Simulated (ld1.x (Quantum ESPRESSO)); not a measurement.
Configuration tests for Fr (Z = 87) (ultrasoft)

Fr, ultrasoft, made with ld1.x (Quantum ESPRESSO) 7.5 (PBE, fully relativistic). Core [Xe] 4f14 5d10, reference 6s2 6p6 6d0 7s0 7p0 (charge +1). Waves: 6s (bound): rcut 2.25, rcutus 2.65 bohr; 7s (bound, empty): rcut 2.25, rcutus 2.65 bohr; 6p (bound): rcut 2.85, rcutus 3.30 bohr; 7p (bound, empty): rcut 2.85, rcutus 3.30 bohr; 6d (bound, empty): rcut 3.40, rcutus 4.45 bohr; 6d channel at 1.25 Ry: rcut 3.40, rcutus 4.45 bohr. Local part: all-electron potential smoothed inside 2.15 bohr (lloc = -1). Core correction: none. Augmentation charge: PSQ, radius 1.80 bohr.

Open shells are filled in proportion to 2j + 1 (rel_dist='average').

Energies are relative to the spin-unpolarised reference configuration 6s2 6p6 6d0 7s0 7p0; without spin polarisation the order of configurations can differ from experiment. Not all tests gave a result: test run stopped at test 4 of 7 (negative rho).

Its overlap operator is not positive definite in a basis up to 400 Ry (lowest eigenvalue s -0.27, p1/2 -0.14), so the file is unfit for use: the generalised eigenproblem breaks down once the basis is large enough, and its test numbers describe a broken file.

```
valence configuration  charge  ΔE all-electron (eV)  error AE − PS (meV)
  6s2 6p6 6d0 7s1 7p0       0                -4.034                 +1.0
6s2 6p6 6d0 7s0.5 7p0    +0.5                -2.499                 +0.3
  6s2 6p6 6d0 7s0 7p1       0                -2.447                 +0.1
```

The ghost test of this file was not conclusive.

Time and hardware: the run behind this took 3 s of wall time on one thread (processor not recorded).
